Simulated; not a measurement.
`CC(C)[O][Ga]([Br])[O][SiH3]` + CH₃OH → `COC(C)C` + `[OH][Ga]([Br])[O][SiH3]`  (substitution at a C–O bond)

Isolated molecules relaxed with PBE0-D4/def2-TZVP; ΔE leaves out vibrations. CCSD(T)/CBS is the MP2 limit (def2-TZVPP, def2-QZVPP) plus CCSD(T) − MP2 in def2-TZVPP, frozen cores. This one scheme is used for every species. Functionals use def2-TZVPP. HSE06 is defined as in plane-wave codes. For Br, Ga outer-core shells are correlated without core-valence functions, which leaves a few kJ/mol of doubt a bond. Scalar relativity is left out up to krypton. One conformer a species, not always the lowest.

| level | ΔE (kJ/mol) | difference from CCSD(T)/CBS |
| --- | --- | --- |
| LDA (SPW92) | -17.0 | -6.9 |
| r2SCAN-D4 | -12.1 | -2.0 |
| B97M-V | -13.7 | -3.6 |
| HSE06-D4 | -10.8 | -0.7 |
| B2PLYP | -13.3 | -3.2 |
| HF/def2-SVP | -11.5 | -1.4 |
| CCSD/def2-SVP | -10.8 | -0.7 |
| CCSD(T)/def2-SVP | -10.0 | 0.1 |
| MP2/def2-TZVPP | -11.2 | -1.1 |
| CCSD/def2-TZVPP | -11.2 | -1.1 |
| CCSD(T)/CBS | -10.1 | 0 |

Largest T1 diagnostic among the species: 0.012.

The D4 term adds +6.1 kJ/mol with B3LYP and +3.8 kJ/mol with PBE0; it sums over pairs of atoms, weighted by their polarisabilities, and B3LYP, whose exchange is more repulsive, gets the larger term. Leaving LDA and LC-ωPBE aside and taking each functional with its dispersion term where it has one, the values, not all of them listed here, spread over 6.3 kJ/mol, from B97M-V to BLYP-D4.

B3LYP here is the variant with VWN-RPA as its local correlation; programs differ in this.

CCSD(T)/CBS has its own doubt, a few kJ/mol and more with outer-core shells, so smaller differences from it don't rank the levels.

Wall-clock times of runs on species here (6 to 18 atoms): BLYP-D4/def2-TZVPP single point (4 runs), 1.2 to 5.5 s each on 2 to 4 threads, plus one NVIDIA H100 GPU for one of the runs; CCSD(T)/def2-QZVPP single point, 87 s on 2 threads. They ran on AMD EPYC 7R13 or Arm Neoverse V2 (where recorded). Some hosts and some GPUs were shared with other jobs. The program was a development build.
